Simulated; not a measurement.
Es II, 98 electrons, occupied as [Rn] 5f11 7s1.

All-electron calculation, Dirac Kohn-Sham, PBE, spin-unpolarised, spherical densities, finite nucleus; open shells are shared between the two j in proportion to 2j + 1; Fermi nuclear charge, rms radius 5.85 fm (estimated from 0.836 A^(1/3) + 0.57 fm). Program: a radial shooting solver on a logarithmic mesh with Libxc functionals.

Energy parts (eV):
total: -924352.96
kinetic: 1181306.86
electron-nucleus: -2431329.51
Hartree: 340631.75
exchange-correlation: -14962.06

Orbitals (lengths in bohr, moments of r in powers of bohr; <r^-3> diverges for s and p1/2):
orbital,occ.,eigenvalue (eV),<r^-3>,<r^2>,small-component weight
1s1/2,2,-138593.6,-,0.0002116,1.51e-01
2s1/2,2,-26639.00,-,0.003076,3.62e-02
2p1/2,2,-25792.12,-,0.002077,3.65e-02
2p3/2,4,-20243.16,46290,0.003233,2.98e-02
3s1/2,2,-6882.532,-,0.01996,1.26e-02
3p1/2,2,-6486.675,-,0.01776,1.26e-02
3p3/2,4,-5183.727,11860,0.02379,1.06e-02
3d3/2,4,-4558.435,2127,0.01768,1.05e-02
3d5/2,6,-4306.115,1562,0.01926,1.00e-02
4s1/2,2,-1829.760,-,0.09117,4.70e-03
4p1/2,2,-1645.461,-,0.08997,4.60e-03
4p3/2,4,-1293.405,3260,0.1158,3.84e-03
4d3/2,4,-1001.544,557.5,0.1130,3.63e-03
4d5/2,6,-938.6810,397.4,0.1209,3.45e-03
4f5/2,6,-554.1225,102.5,0.1100,3.11e-03
4f7/2,8,-536.7760,94.95,0.1137,3.04e-03
5s1/2,2,-422.7600,-,0.3747,1.62e-03
5p1/2,2,-346.9809,-,0.3998,1.52e-03
5p3/2,4,-256.7040,830.8,0.5154,1.23e-03
5d3/2,4,-145.5685,121.3,0.6268,1.01e-03
5d5/2,6,-132.1817,84.76,0.6749,9.52e-04
5f5/2,4.71429,-12.1234,11.20,1.601,4.90e-04
5f7/2,6.28571,-10.3372,9.935,1.757,4.62e-04
6s1/2,2,-64.3250,-,1.836,3.87e-04
6p1/2,2,-41.9633,-,2.307,3.08e-04
6p3/2,4,-28.2139,116.0,3.313,2.12e-04
7s1/2,1,-9.4539,-,14.13,4.62e-05

The highest occupied level is 7s1/2 at -9.454 eV. Summed over all electrons, <r^2> = 68.38 bohr^2, which gives a Langevin (diamagnetic) susceptibility term of -54.2 x 10^-6 cm^3/mol. The density falls to 0.001 e/bohr^3 at r = 4.39 bohr. The electron density at the nucleus is 1.12e+07 e/bohr^3. For comparison, the ionisation energy in NIST's Atomic Spectra Database is 12.2 eV (semi-empirical). In exact Kohn-Sham theory the highest level is minus the ionisation energy, but local and semilocal functionals leave it too shallow, through self-interaction and a potential that decays too fast; potentials with the right tail come closer.

Beside tabulated values, note that spin-unpolarised runs miss the spin-polarisation part of the exchange energy of open shells.

Time and hardware: the calculation behind this took 0.25 s (wall time) on one thread (processor not recorded).
